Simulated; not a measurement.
System: I2, net charge 0, triplet state. SMILES of the parent species: II
Structure (B3LYP-D3(BJ)/def2-TZVP minimum search):
```xyz
2

I      0.0000     0.0000    -1.5349
I      0.0000     0.0000     1.5349
```
Charge 0, spin multiplicity 3.

Computed values are from the program. Conventions: valence correlation only, UHF/UKS for unpaired electrons, spin-orbit terms neglected. The frozen core is the preceding noble-gas configuration, with the filled d and f shells of earlier blocks. In def2 rows, elements after Kr have scalar-relativistic effective core potentials.

- dipole moment = 0.00 D at CCSD(T)/def2-SVPD
- zero-point energy = 0.2 kcal/mol at B3LYP-D3(BJ)/def2-TZVP, harmonic
- highest harmonic wavenumber = 132 cm⁻¹ at B3LYP-D3(BJ)/def2-TZVP
- T1 diagnostic = 0.015 at CCSD/def2-QZVPPD

In the largest basis the Hartree-Fock reference is not the lowest determinant (it is unstable), so HF and MP2 rows are strained.  The program attaches cautions to coupled-cluster runs of this state: other roots.
